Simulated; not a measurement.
Input (B3LYP-D3(BJ)/def2-TZVP):

Input:
```yaml
crystal:
  periodic: [false, false, false]
  atoms:
    - {symbol: C, position_ang: [-1.58664186, 0.37584990, 0.12315250]}
    - {symbol: C, position_ang: [-1.20105588, -1.08023296, -0.25381804]}
    - {symbol: C, position_ang: [0.32611411, -1.07369064, -0.44818871]}
    - {symbol: C, position_ang: [0.81190637, 0.10471824, 0.42597829]}
    - {symbol: C, position_ang: [-0.26821345, 1.17066010, 0.13285936]}
    - {symbol: N, position_ang: [2.15240555, 0.52581073, 0.17060590]}
    - {symbol: H, position_ang: [-2.05129711, 0.40243011, 1.10961106]}
    - {symbol: H, position_ang: [-2.30460105, 0.80723904, -0.57457277]}
    - {symbol: H, position_ang: [-1.47707852, -1.76598344, 0.54822265]}
    - {symbol: H, position_ang: [-1.71367993, -1.42424801, -1.15229051]}
    - {symbol: H, position_ang: [0.58202676, -0.86048649, -1.49061163]}
    - {symbol: H, position_ang: [0.80261963, -2.01520309, -0.17751167]}
    - {symbol: H, position_ang: [0.73728716, -0.18780989, 1.47957011]}
    - {symbol: H, position_ang: [-0.25634316, 1.98374311, 0.85778995]}
    - {symbol: H, position_ang: [-0.07025835, 1.60272856, -0.85290100]}
    - {symbol: H, position_ang: [2.19183000, 0.79308712, -0.82144788]}
basis:
  gaussian:
    orbitals: def2-TZVP
hamiltonian:
  xc: b3lyp
  dispersion: d3bj
magnetization: {spin_polarized: true, initial_magnetization: 1}
phonons: {temperatures: {t_min: 298.15, t_max: 298.15, t_step: 100}}
```

Output:

```
Functional definition: B3LYP
integrals: 0.18 GiB planned
1495 factors; their error is unknown
0.37 GiB of the device are held for the grids
1.46 GiB of device memory are held for the factors and their scratch space
mean field: 1.76 GiB planned
mean field evaluation 1: about -6825.7299 eV, gradient 5.3e1 eV
mean field evaluation 2: about -6812.2549 eV, gradient 7.4e1 eV
mean field evaluation 4: about -6839.1370 eV, gradient 4.9e0 eV
mean field evaluation 8: about -6839.2312 eV, gradient 1.1e-1 eV
mean field evaluation 16: about -6839.1841 eV, gradient 6.0e-4 eV
mean field -6839.18411571 eV, -251.3353804868 hartree, gradient 6.8e-5 eV, S^2 0.753887; 0 other end points of the search recorded, 0 dependent functions left out
the calculation of the forces begins
reference -6839.18440342 eV, -251.3353910600 hartree; 24, 23 occupied and 222, 223 virtual orbitals, 1495 factors
these checks for a lower state are left out or cut short: stability, starts, cluster_reference, orbital_swaps, neighbouring_geometries, increment
integrals: 0.18 GiB planned
1495 factors; their error is unknown
0.36 GiB of the device are held for the grids
1.46 GiB of device memory are held for the factors and their scratch space
mean field: 1.76 GiB planned
mean field -6839.18389527 eV, -251.3353723857 hartree, gradient 2.9e-6 eV, S^2 0.753887; 0 other end points of the search recorded, 0 dependent functions left out
the calculation of the forces begins
reference -6839.18418305 eV, -251.3353829614 hartree; 24, 23 occupied and 222, 223 virtual orbitals, 1495 factors
these checks for a lower state are left out or cut short: stability, starts, cluster_reference, orbital_swaps, neighbouring_geometries, increment
integrals: 0.18 GiB planned
1495 factors; their error is unknown
0.37 GiB of the device are held for the grids
1.46 GiB of device memory are held for the factors and their scratch space
mean field: 1.76 GiB planned
mean field evaluation 32: about -6839.1840 eV, gradient 8.8e-3 eV
mean field -6839.18401690 eV, -251.3353768555 hartree, gradient 2.9e-6 eV, S^2 0.753887; 0 other end points of the search recorded, 0 dependent functions left out
the calculation of the forces begins
reference -6839.18430454 eV, -251.3353874263 hartree; 24, 23 occupied and 222, 223 virtual orbitals, 1495 factors
these checks for a lower state are left out or cut short: stability, starts, cluster_reference, orbital_swaps, neighbouring_geometries, increment
integrals: 0.18 GiB planned
1495 factors; their error is unknown
0.36 GiB of the device are held for the grids
1.46 GiB of device memory are held for the factors and their scratch space
mean field: 1.76 GiB planned
mean field -6839.18400932 eV, -251.3353765770 hartree, gradient 3.2e-6 eV, S^2 0.753887; 0 other end points of the search recorded, 0 dependent functions left out
the calculation of the forces begins
reference -6839.18429701 eV, -251.3353871494 hartree; 24, 23 occupied and 222, 223 virtual orbitals, 1495 factors
these checks for a lower state are left out or cut short: stability, starts, cluster_reference, orbital_swaps, neighbouring_geometries, increment
integrals: 0.18 GiB planned
1495 factors; their error is unknown
0.37 GiB of the device are held for the grids
1.46 GiB of device memory are held for the factors and their scratch space
mean field: 1.76 GiB planned
mean field -6839.18397228 eV, -251.3353752158 hartree, gradient 3.2e-6 eV, S^2 0.753888; 0 other end points of the search recorded, 0 dependent functions left out
[...]
reference -6839.18436658 eV, -251.3353897061 hartree; 24, 23 occupied and 222, 223 virtual orbitals, 1495 factors
these checks for a lower state are left out or cut short: stability, starts, cluster_reference, orbital_swaps, neighbouring_geometries, increment
integrals: 0.18 GiB planned
1495 factors; their error is unknown
0.36 GiB of the device are held for the grids
1.46 GiB of device memory are held for the factors and their scratch space
mean field: 1.76 GiB planned
mean field evaluation 320: about -6839.2309 eV, gradient 7.0e-4 eV
mean field -6839.18408965 eV, -251.3353795290 hartree, gradient 2.3e-6 eV, S^2 0.753888; 0 other end points of the search recorded, 0 dependent functions left out
the calculation of the forces begins
reference -6839.18437738 eV, -251.3353901032 hartree; 24, 23 occupied and 222, 223 virtual orbitals, 1495 factors
these checks for a lower state are left out or cut short: stability, starts, cluster_reference, orbital_swaps, neighbouring_geometries, increment
integrals: 0.18 GiB planned
1495 factors; their error is unknown
0.37 GiB of the device are held for the grids
1.46 GiB of device memory are held for the factors and their scratch space
mean field: 1.76 GiB planned
mean field -6839.18409971 eV, -251.3353798988 hartree, gradient 2.3e-6 eV, S^2 0.753887; 0 other end points of the search recorded, 0 dependent functions left out
the calculation of the forces begins
reference -6839.18438740 eV, -251.3353904711 hartree; 24, 23 occupied and 222, 223 virtual orbitals, 1495 factors
these checks for a lower state are left out or cut short: stability, starts, cluster_reference, orbital_swaps, neighbouring_geometries, increment
integrals: 0.18 GiB planned
1495 factors; their error is unknown
0.37 GiB of the device are held for the grids
1.46 GiB of device memory are held for the factors and their scratch space
mean field: 1.76 GiB planned
mean field -6839.18412002 eV, -251.3353806454 hartree, gradient 2.3e-6 eV, S^2 0.753887; 0 other end points of the search recorded, 0 dependent functions left out
the calculation of the forces begins
reference -6839.18440773 eV, -251.3353912183 hartree; 24, 23 occupied and 222, 223 virtual orbitals, 1495 factors
these checks for a lower state are left out or cut short: stability, starts, cluster_reference, orbital_swaps, neighbouring_geometries, increment
integrals: 0.18 GiB planned
1495 factors; their error is unknown
0.37 GiB of the device are held for the grids
1.46 GiB of device memory are held for the factors and their scratch space
mean field: 1.76 GiB planned
mean field -6839.18407067 eV, -251.3353788316 hartree, gradient 2.3e-6 eV, S^2 0.753887; 0 other end points of the search recorded, 0 dependent functions left out
the calculation of the forces begins
reference -6839.18435839 eV, -251.3353894051 hartree; 24, 23 occupied and 222, 223 virtual orbitals, 1495 factors
these checks for a lower state are left out or cut short: stability, starts, cluster_reference, orbital_swaps, neighbouring_geometries, increment
integrals: 0.18 GiB planned
1495 factors; their error is unknown
0.37 GiB of the device are held for the grids
1.46 GiB of device memory are held for the factors and their scratch space
mean field: 1.76 GiB planned
mean field evaluation 352: about -6839.1841 eV, gradient 7.2e-4 eV
mean field -6839.18408488 eV, -251.3353793539 hartree, gradient 2.6e-6 eV, S^2 0.753887; 0 other end points of the search recorded, 0 dependent functions left out
the calculation of the forces begins
reference -6839.18437265 eV, -251.3353899292 hartree; 24, 23 occupied and 222, 223 virtual orbitals, 1495 factors
these checks for a lower state are left out or cut short: stability, starts, cluster_reference, orbital_swaps, neighbouring_geometries, increment
integrals: 0.18 GiB planned
1495 factors; their error is unknown
0.36 GiB of the device are held for the grids
1.46 GiB of device memory are held for the factors and their scratch space
mean field: 1.76 GiB planned
mean field -6839.18403357 eV, -251.3353774683 hartree, gradient 2.6e-6 eV, S^2 0.753887; 0 other end points of the search recorded, 0 dependent functions left out
the calculation of the forces begins
reference -6839.18432123 eV, -251.3353880395 hartree; 24, 23 occupied and 222, 223 virtual orbitals, 1495 factors
these checks for a lower state are left out or cut short: stability, starts, cluster_reference, orbital_swaps, neighbouring_geometries, increment
integrals: 0.18 GiB planned
1495 factors; their error is unknown
0.37 GiB of the device are held for the grids
1.46 GiB of device memory are held for the factors and their scratch space
mean field: 1.76 GiB planned
mean field -6839.18414055 eV, -251.3353813996 hartree, gradient 2.3e-6 eV, S^2 0.753888; 0 other end points of the search recorded, 0 dependent functions left out
the calculation of the forces begins
reference -6839.18442828 eV, -251.3353919737 hartree; 24, 23 occupied and 222, 223 virtual orbitals, 1495 factors
these checks for a lower state are left out or cut short: stability, starts, cluster_reference, orbital_swaps, neighbouring_geometries, increment
integrals: 0.18 GiB planned
1495 factors; their error is unknown
0.37 GiB of the device are held for the grids
1.46 GiB of device memory are held for the factors and their scratch space
mean field: 1.76 GiB planned
mean field -6839.18405634 eV, -251.3353783052 hartree, gradient 2.3e-6 eV, S^2 0.753886; 0 other end points of the search recorded, 0 dependent functions left out
the calculation of the forces begins
reference -6839.18434403 eV, -251.3353888776 hartree; 24, 23 occupied and 222, 223 virtual orbitals, 1495 factors
these checks for a lower state are left out or cut short: stability, starts, cluster_reference, orbital_swaps, neighbouring_geometries, increment
integrals: 0.18 GiB planned
1495 factors; their error is unknown
0.37 GiB of the device are held for the grids
1.46 GiB of device memory are held for the factors and their scratch space
mean field: 1.76 GiB planned
mean field evaluation 384: about -6839.1840 eV, gradient 1.7e-6 eV
mean field -6839.18404601 eV, -251.3353779255 hartree, gradient 2.7e-6 eV, S^2 0.753883; 0 other end points of the search recorded, 0 dependent functions left out
the calculation of the forces begins
reference -6839.18433368 eV, -251.3353884972 hartree; 24, 23 occupied and 222, 223 virtual orbitals, 1495 factors
these checks for a lower state are left out or cut short: stability, starts, cluster_reference, orbital_swaps, neighbouring_geometries, increment
integrals: 0.18 GiB planned
1495 factors; their error is unknown
0.36 GiB of the device are held for the grids
1.46 GiB of device memory are held for the factors and their scratch space
mean field: 1.76 GiB planned
mean field -6839.18406484 eV, -251.3353786173 hartree, gradient 2.7e-6 eV, S^2 0.753892; 0 other end points of the search recorded, 0 dependent functions left out
the calculation of the forces begins
reference -6839.18435259 eV, -251.3353891921 hartree; 24, 23 occupied and 222, 223 virtual orbitals, 1495 factors
Total energy: -6839.80323853 eV, -251.3581328307 hartree
Atom 0 at    -1.586642     0.375850     0.123152 Å, force    -0.000857     0.000379     0.000075 eV/Å
Atom 1 at    -1.201056    -1.080233    -0.253818 Å, force    -0.000566    -0.000720    -0.000210 eV/Å
Atom 2 at     0.326114    -1.073691    -0.448189 Å, force     0.000041     0.000309     0.000294 eV/Å
Atom 3 at     0.811906     0.104718     0.425978 Å, force     0.000996     0.000264    -0.000002 eV/Å
Atom 4 at    -0.268213     1.170660     0.132859 Å, force     0.000216    -0.000349     0.000124 eV/Å
Atom 5 at     2.152406     0.525811     0.170606 Å, force     0.000673     0.000143     0.000135 eV/Å
Atom 6 at    -2.051297     0.402430     1.109611 Å, force     0.000064    -0.000120    -0.000218 eV/Å
Atom 7 at    -2.304601     0.807239    -0.574573 Å, force    -0.000076    -0.000157     0.000089 eV/Å
Atom 8 at    -1.477079    -1.765983     0.548223 Å, force    -0.000026     0.000220    -0.000130 eV/Å
Atom 9 at    -1.713680    -1.424248    -1.152291 Å, force    -0.000129     0.000043     0.000141 eV/Å
Atom 10 at     0.582027    -0.860486    -1.490612 Å, force     0.000091     0.000081     0.000165 eV/Å
Atom 11 at     0.802620    -2.015203    -0.177512 Å, force    -0.000060     0.000101    -0.000072 eV/Å
Atom 12 at     0.737287    -0.187810     1.479570 Å, force    -0.000232     0.000041    -0.000394 eV/Å
Atom 13 at    -0.256343     1.983743     0.857790 Å, force    -0.000015    -0.000072    -0.000116 eV/Å
Atom 14 at    -0.070258     1.602729    -0.852901 Å, force     0.000137    -0.000094     0.000120 eV/Å
Atom 15 at     2.191830     0.793087    -0.821448 Å, force    -0.000259    -0.000069     0.000001 eV/Å
Dipole moment:    -0.419173    -0.055275    -0.215247 e Å
Vibrations: 40.69 184.92 222.43 356.26 462.16 530.85 631.26 762.78 821.06 864.53 888.67 938.57 970.22 985.75 1034.01 1045.60 1092.61 1136.03 1203.27 1208.44 1255.10 1286.05 1302.41 1330.89 1332.13 1338.69 1346.42 1401.21 1487.69 1496.99 1498.45 1520.52 3003.83 3022.44 3032.86 3048.95 3060.60 3076.39 3094.57 3099.80 3107.99 3343.17 cm⁻¹, zero-point energy 3.897271 eV
```

It need not be the lowest isomer of its formula.
